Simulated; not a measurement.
Values are calculated unless marked as measured or tabulated.
All-electron atom: Cs11+ in [Ar] 3d10 4s1.75 4p6 4d8 5s0.25 (fractional occupations, a model configuration).

Level of theory: scalar-relativistic Kohn-Sham, B86b exchange with PBE correlation, spin-unpolarised, spherical densities, finite nucleus; Fermi nuclear charge, rms radius 4.8041 fm (a radial shooting solver on a logarithmic mesh with Libxc functionals).

Energy parts (eV):
| part | energy |
|---|---|
| total | -210849.07 |
| kinetic | 222190.82 |
| electron-nucleus | -501656.73 |
| Hartree | 73681.17 |
| exchange-correlation | -5064.33 |

Orbitals (lengths in bohr, moments of r in powers of bohr; <r^-3> diverges for s and p1/2; r(max) is where P^2 peaks):
orbital  occ.  eigenvalue (eV)   r(max)      <r^2>      <r^4>  <r^-3>
1s          2        -36001.50  0.01678  0.0009250  2.245e-06       -
2s          2        -5814.566  0.09487    0.01483  0.0003774       -
2p          6        -5236.843  0.07617    0.01177  0.0002740    6590
3s          2        -1362.070   0.2723     0.1019    0.01572       -
3p          6        -1176.068   0.2663     0.1019    0.01643    1288
3d         10        -903.4815   0.2201    0.08784    0.01395   177.5
4s       1.75        -404.1340   0.6367     0.5214     0.3908       -
4p          6        -343.1142   0.6639     0.5824     0.4979   280.8
4d          8        -253.3132   0.6998     0.6981     0.7561   32.75
5s       0.25        -172.5567    1.346      2.152      6.320       -

The highest occupied level is 5s at -172.56 eV. The electron density at the nucleus is 3.063e+05 e/bohr^3 (large components only). The density falls to 0.001 e/bohr^3 at r = 2.17 bohr. Summed over all electrons, <r^2> = 12.33 bohr^2, which gives a Langevin (diamagnetic) susceptibility term of -9.76 x 10^-6 cm^3/mol.

The run behind this needed 0.14 s of wall time on one thread (processor not recorded).
